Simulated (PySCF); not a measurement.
Br₂Si, charge +3, doublet, geometry from GFN2-xTB of the parent state (a state made from the parent by changing its charge; the spin is typed, not shown lowest).

Here is a job for PySCF.
```python
from pyscf import gto, scf, dft

mol = gto.Mole()
mol.atom = '''
    Si   -0.01521577   -0.00237586    0.77983544
    Br    1.07276535   -1.63797801   -0.14008693
    Br   -1.06667904    1.63892835   -0.17184725
'''
mol.basis = '6-31g**'
mol.charge = 3
mol.spin = 1
mol.verbose = 5
mol.build()

mf = dft.UKS(mol)
mf.xc = 'tpss'
mf.kernel()
```

Task: Estimate the HOMO energy that TPSS/6-31G** run with PySCF returns for this input.

Result: -26.32 eV

Task: Estimate the total energy that TPSS/6-31G** returns for this input.

Result: -5435.3061 Eh

Task: Give the nuclear repulsion energy at the level TPSS/6-31G**.

Result: 404.7162 Eh

Task: What Mulliken (on the basis functions themselves) charges in atom order does TPSS/6-31G** give?

Result: Si1 1.13, Br2 0.94, Br3 0.94

These values belong to the state on which the SCF converged, which isn't shown to be the lowest.
